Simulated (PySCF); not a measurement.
H$_{4}$Cl$_{4}$Ga$_{2}$N$_{2}$, singlet, geometry from GFN2-xTB (such geometries of metal compounds can be far from the true shape), with bond 5-3 at 2.0 times its length. Base run: PySCF with DF-PBE0/3-21G.

Here is a job for PySCF.
```python
from pyscf import gto, scf, dft

mol = gto.Mole()
mol.atom = '''
    Ga    1.43920067   -0.03095582   -0.00387373
    Ga   -1.43919469    0.03098171    0.00553196
    N     0.03113864    1.44933802   -0.01478942
    H     0.04139656    2.05141753   -0.84034859
    H     0.06303804    2.68457532    1.61311516
    Cl    2.38756863   -0.02236163    1.84162503
    Cl    2.35814627   -0.07985367   -1.86329403
    N    -0.03108137   -1.44908992    0.03068180
    H    -0.04721975   -2.07664370   -0.77558659
    H    -0.04109637   -2.04099934    0.86360946
    Cl   -2.37423959    0.08010331    1.85718512
    Cl   -2.37151971    0.02191963   -1.84783897
'''
mol.basis = '3-21g'
mol.verbose = 4
mol.build()

mf = dft.RKS(mol)
mf.xc = 'pbe0'
mf = mf.density_fit(auxbasis='def2-universal-jkfit')
mf.kernel()
```

The base run was repeated with changes; each row names its change, and settings that it needs were set with it.

```
change                                                                            ΔE vs base (mEh)  SCF cycles        outcome
--------------------------------------------------------------------------------  ----------------  ----------  -------------
base                                                                                         0.000          11      converged
level_shift = 0.3 (with mf.max_cycle = 100)                                                  0.000          17      converged
init_guess = atom                                                                            0.000          12      converged
conv_tol = 1e-11                                                                             0.000          12      converged
diis = off; damp = 0.6 (with mf.diis_start_cycle = 200; with mf.max_cycle = 150)             0.000          20      converged
init_guess = sap                                                                             0.000          15      converged
init_guess = huckel                                                                          0.000          13      converged
level_shift = 0.5 (with mf.max_cycle = 100)                                                  0.000          24      converged
damp = 0.5; diis_start_cycle = 5                                                             0.000          15      converged
DIIS = ADIIS                                                                                 0.000          19      converged
init_guess = mod_huckel                                                                      0.000          12      converged
conv_tol = 1e-7                                                                              0.000          10      converged
DIIS = EDIIS                                                                                     -          50  not converged
```
